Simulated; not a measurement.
Program: an electronic-structure code.

Input file:

```yaml
crystal:
  periodic: [false, false, false]
  atoms:
    - { symbol: Si, position_ang: [-1.427878, 0.146428, 0.870751] }
    - { symbol: C, position_ang: [0.29705, 0.857228, 0.224249] }
    - { symbol: O, position_ang: [1.062632, 0.074376, -0.393382] }
    - { symbol: S, position_ang: [0.335758, -1.427328, -0.798466] }
    - { symbol: H, position_ang: [-2.060764, 0.652072, -0.398057] }
    - { symbol: H, position_ang: [0.753284, 1.833443, 0.400645] }
    - { symbol: H, position_ang: [-1.277878, 0.246428, 0.870751] }
total_charge: 1
basis:
  gaussian: { orbitals: def2-SVPD }
hamiltonian:
  xc: hf
neb:
  order_check: false
  images: 3
  f_tol: 0.03
  max_iterations: 8
  initial_path: idpp
  climbing: false
  final_atoms:
    - { symbol: Si, position_ang: [-1.72609691, 1.18474001, 1.08452182] }
    - { symbol: C, position_ang: [-0.03322945, 0.55986642, 0.27490316] }
    - { symbol: O, position_ang: [0.31444311, -0.63141664, 0.37208391] }
    - { symbol: S, position_ang: [1.84807314, -1.21330008, -0.21587035] }
    - { symbol: H, position_ang: [-2.34142188, 0.98722914, -0.27844633] }
    - { symbol: H, position_ang: [0.66703843, 1.23616218, -0.2305255] }
    - { symbol: H, position_ang: [1.27119156, -2.12327104, -1.00666671] }
```

Command:

```bash
$ dft run input.yaml --threads 2 --pin off --max-ram 3072MiB --backend cpu --events-out ev --progress --plain --runs-dir out
```

Task: Is this a sound run?

Result: The last atom was typed 0.18 Å from the first. The program accepted the input, but its numbers aren't properties of this system. It did not converge within its limit.

```
WARN: NEB end point (image 0): max|allowed force component| = 3.673e3 eV/Å (the criterion of neb.relax_end_points is 1.000e-2). That is over neb.f_tol: it is no minimum, so the barrier can be far off. Relax it first
NEB end point (image 4): max|allowed force component| = 1.322e-2 eV/Å (the criterion of neb.relax_end_points is 1.000e-2)
NEB iter   1: max|band force component| = 4.690e0 eV/Å  barrier→ = 0.0000 eV  barrier← = 453.8508 eV  Δτ_max = 0.2000 Å  (761 SCF iters)
NEB iter   2: max|band force component| = 5.289e0 eV/Å  barrier→ = 0.0000 eV  barrier← = 453.8508 eV  Δτ_max = 0.2000 Å  (149 SCF iters)
NEB iter   3: max|band force component| = 4.898e0 eV/Å  barrier→ = 0.0000 eV  barrier← = 453.8508 eV  Δτ_max = 0.2000 Å  (132 SCF iters)
NEB iter   4: max|band force component| = 4.130e0 eV/Å  barrier→ = 0.0000 eV  barrier← = 453.8508 eV  Δτ_max = 0.1992 Å  (127 SCF iters)
NEB iter   5: max|band force component| = 3.253e0 eV/Å  barrier→ = 0.0000 eV  barrier← = 453.8508 eV  Δτ_max = 0.1974 Å  (120 SCF iters)
NEB iter   6: max|band force component| = 2.121e0 eV/Å  barrier→ = 0.0000 eV  barrier← = 453.8508 eV  Δτ_max = 0.1962 Å  (123 SCF iters)
NEB iter   7: max|band force component| = 1.168e0 eV/Å  barrier→ = 0.0000 eV  barrier← = 453.8508 eV  Δτ_max = 0.2000 Å  (116 SCF iters)
NEB iter   8: max|band force component| = 9.902e-1 eV/Å  barrier→ = 0.0000 eV  barrier← = 453.8508 eV  Δτ_max = 0.2000 Å  (125 SCF iters)
Error: NEB band did not converge after 8 iterations: max|band force component| = 9.90e-1 eV/Å (threshold 3.0e-2); raise `neb.max_iterations` in a new run, which can start from the last band evaluated (`neb.initial_path`, with `crystal.atoms` and `neb.final_atoms` set to its first and last images), …
```

Time and hardware: the run behind this (7 atoms in its input) lasted 37 s of wall time on 2 threads of Arm Neoverse V2, with a peak memory of 0.29 GiB. The host was shared, and the program was a development build.
